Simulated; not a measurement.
Reactions of `F[SiH]1BC1`.

Gas-phase electronic energies from the program, PBE0-D4/def2-TZVP geometries. CCSD(T)/CBS adds triple-zeta CCSD(T) − MP2 to the extrapolated MP2 energy (def2 sets, frozen cores). This one scheme is used for every species. Functionals use def2-TZVPP. For Br, Se outer-core shells are correlated without core-valence functions, which leaves a few kJ/mol of doubt a bond. Scalar relativity is left out up to krypton. Each species was taken in one conformer, which may not be the lowest.

| reaction | B2PLYP (kJ/mol) | r2SCAN-D4 (kJ/mol) | HF/CBS(def2) (kJ/mol) | MP2/CBS(def2) (kJ/mol) | CCSD(T)/CBS(def2) (kJ/mol) |
| --- | --- | --- | --- | --- | --- |
| `F[SiH]1BC1` + `FC[SiH2]CBr` → `F[Si]1(Br)BC1` + `C[SiH2]CF` | -163 | -170 | -161 | -168 | -162 |
| `F[SiH]1BC1` + `N#CCBr` → `Br[SiH]1BC1` + `N#CCF` | 54 | 47 | 50 | 59 | 55 |
| `F[SiH]1BC1` + H₂Se → `[SeH][SiH]1BC1` + H–F | 51 | 46 | 74 | 33 | 41 |
| `F[SiH]1BC1` + HCl → `Cl[SiH]1BC1` + H–F | 22 | 18 | 34 | 9 | 16 |

Largest T1 diagnostic: 0.014, for `F[SiH]1BC1`.

Wall times of runs on species here (2 to 11 atoms): PBE0-D4/def2-TZVPP single point (12 runs), 0.15 to 7.5 s each; PBE0-D4/def2-TZVP vibrational analysis (10 runs), 1.2 s to 4.9 min each. They ran on 2 to 4 threads of various AMD EPYC and Arm Neoverse processors (where recorded). Some hosts were shared, and the program was a development build.
